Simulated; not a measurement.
All-electron atom: the lead ion Pb+ in [Hg] 6p1. All-electron calculation, scalar-relativistic Kohn-Sham, PBE, spin-polarised, spherical densities, point nucleus; open shells are filled with parallel spins first (spin-orbit coupling, left out, can overturn this in heavy ions). Program: a radial shooting solver on a logarithmic mesh with Libxc functionals.

Local quantities along the radius. ELF = 1/(1 + alpha^2) is the electron localisation function; alpha = (tau - tau_W)/tau_unif compares the Pauli kinetic energy density with that of the uniform gas (summed over spins). tau is taken from the large components.

```
   r/bohr * ELF (the largest magnitude, 0.999, reaches the edge; | marks zero)
 0.001806 |                                                      *
 0.002448 |                                                      *
 0.003317 |                                                      *
 0.004532 |                                                      *
 0.006142 |                                                      *
 0.008391 |                                                    *
  0.01137 |                                                *
  0.01554 |                                *
  0.02106 |                  *
  0.02877 |                      *
  0.03899 |                                    *
  0.05284 |                                       *
  0.07218 |                         *
  0.09783 |                    *
   0.1336 |                                    *
   0.1811 |                                *
   0.2474 |               *
   0.3354 |                                   *
   0.4581 |                                   *
   0.6209 |                 *
   0.8415 |                            *
     1.15 |                                  *
    1.558 |                        *
    2.129 |                   *
    2.885 |                       *
    3.941 |                 *
    5.341 |    *
    7.297 *
```

On this mesh the ELF has minima near r = 0.025, 0.084, 0.25, 0.62, 2.1 bohr, which separate the shells, and maxima near 0.045 (0.74), 0.16 (0.71), 0.39 (0.72), 0.99 (0.65), 2.9 (0.43).

Self-consistent cycle (total energy in hartree, residual of the potential): 1: -20869.11311, 1e+01; 2: -20879.91864, 6e+00; 3: -20881.77653, 9e-01; 4: -20881.63684, 5e-01; 5: -20881.66653, 2e-02; 6: -20881.67315, 8e-03; 7: -20881.67319, 2e-03; 8: -20881.67321, 1e-03; 9: -20881.67321, 1e-04; 10: -20881.67321, 6e-05; 11: -20881.67321, 1e-06; 12: -20881.67321, 8e-07; 13: -20881.67321, 2e-08; 14: -20881.67321, 1e-08.

Run time: the run behind this took 0.44 s of wall time on one thread (processor not recorded).
